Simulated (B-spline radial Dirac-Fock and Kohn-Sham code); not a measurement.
**Photoemission from Bh³⁺ at 13000 eV, detector at θ = 45°, φ = 0°**

System: bohrium as Bh³⁺, [Rn] 5f14 6d4 (predicted ground configuration). Calculated with a radial finite-basis atomic code, using Dirac-Hartree-Slater photoionisation with a Latter tail; cross sections with all multipoles, angular parameters from the dipole term and its interference with E2. Thresholds are orbital energies of the model. For linearly polarised light dσ/dΩ = σ/(4π) [1 + β P₂(cos θ) + (δ + γ cos²θ) sin θ cos φ], with θ from the polarisation vector and φ the angle between the beam and the projection of the electron momentum on the plane normal to the polarisation. The dipole factor is 1 + βP₂ and the non-dipole term is the rest of the bracket. Open shells are filled statistically over j.

Input of the calculation (task.json; shells as n, l, electrons):

```json
{"items": [{
  "Z": 107,
  "q": 3,
  "cfg": [[1, 0, 2], [2, 0, 2], [2, 1, 6], [3, 0, 2], [3, 1, 6], [3, 2, 10], [4, 0, 2], [4, 1, 6], [4, 2, 10], [4, 3, 14], [5, 0, 2], [5, 1, 6], [5, 2, 10], [5, 3, 14], [6, 0, 2], [6, 1, 6], [6, 2, 4]],
  "A": 270,
  "rrms": 5.9733,
  "do": "xps",
  "hv": [60, 86.4, 93.5, 95.5, 96.5, 99.4, 100, 112.0, 130.0, 168.0, 308.0, 447.0, 581.0, 674.0, 1253.6, 1486.9, 1950.0, 2000, 2110.0, 2230.0, 2340.0, 4420.0, 6150.0, 6360.0, 7180.0, 8047.8, 12000, 12500.0, 13000.0, 15000]
}]}
```

Launch: `python xray2_run.py task.json out`

| subshell | threshold (eV) | σ (kb) | β | γ | δ | dipole factor | non-dipole term | dσ/dΩ (kb/sr) |
| --- | --- | --- | --- | --- | --- | --- | --- | --- |
| 3s | 9011.0 | 3.75 | 1.49 | 1.24 | -0.010 | 1.372 | +0.432 | 0.538 |
| 3p1/2 | 8569.1 | 5.76 | 1.48 | 0.20 | -0.009 | 1.369 | +0.063 | 0.656 |
| 3p3/2 | 6539.0 | 12.4 | 1.55 | -0.08 | 0.036 | 1.389 | -0.002 | 1.36 |
| 3d3/2 | 5834.0 | 10.6 | 1.31 | 0.64 | 0.171 | 1.328 | +0.349 | 1.42 |
| 3d5/2 | 5466.2 | 12.8 | 1.26 | 0.94 | 0.155 | 1.315 | +0.441 | 1.79 |
| 4s | 2537.0 | 1.27 | 1.57 | 0.28 | -0.018 | 1.394 | +0.088 | 0.150 |
| 4p1/2 | 2322.2 | 1.78 | 1.67 | 0.07 | -0.020 | 1.418 | +0.010 | 0.202 |
| 4p3/2 | 1751.9 | 3.40 | 1.72 | 0.15 | 0.040 | 1.429 | +0.083 | 0.409 |
| 4d3/2 | 1412.1 | 2.46 | 1.45 | 1.07 | 0.139 | 1.362 | +0.478 | 0.361 |
| 4d5/2 | 1315.2 | 3.00 | 1.27 | 1.25 | 0.141 | 1.318 | +0.542 | 0.443 |
| 4f5/2 | 866.8 | 0.552 | 0.89 | 1.80 | 0.396 | 1.223 | +0.916 | 0.0940 |
| 4f7/2 | 838.6 | 0.643 | 0.83 | 1.82 | 0.413 | 1.208 | +0.934 | 0.110 |
| 5s | 651.3 | 0.392 | 1.60 | 0.14 | -0.018 | 1.399 | +0.037 | 0.0448 |
| 5p1/2 | 557.2 | 0.510 | 1.70 | 0.12 | -0.020 | 1.425 | +0.027 | 0.0589 |
| 5p3/2 | 399.4 | 0.926 | 1.75 | 0.23 | 0.040 | 1.437 | +0.109 | 0.114 |
| 5d3/2 | 260.9 | 0.578 | 1.47 | 1.16 | 0.131 | 1.367 | +0.502 | 0.0860 |
| 5d5/2 | 237.8 | 0.693 | 1.27 | 1.31 | 0.138 | 1.317 | +0.560 | 0.103 |
| 5f5/2 | 77.57 | 0.0982 | 0.88 | 1.80 | 0.387 | 1.220 | +0.910 | 0.0166 |
| 5f7/2 | 73.19 | 0.112 | 0.82 | 1.81 | 0.406 | 1.205 | +0.928 | 0.0191 |
| 6s | 134.1 | 0.0898 | 1.60 | 0.11 | -0.018 | 1.400 | +0.026 | 0.0102 |
| 6p1/2 | 102.4 | 0.103 | 1.70 | 0.13 | -0.020 | 1.426 | +0.032 | 0.0119 |
| 6p3/2 | 72.65 | 0.163 | 1.76 | 0.24 | 0.040 | 1.439 | +0.115 | 0.0201 |
| 6d3/2 | 36.85 | 0.0248 | 1.47 | 1.17 | 0.129 | 1.368 | +0.507 | 0.00369 |
| 6d5/2 | 34.43 | 0.0282 | 1.27 | 1.32 | 0.137 | 1.317 | +0.563 | 0.00422 |
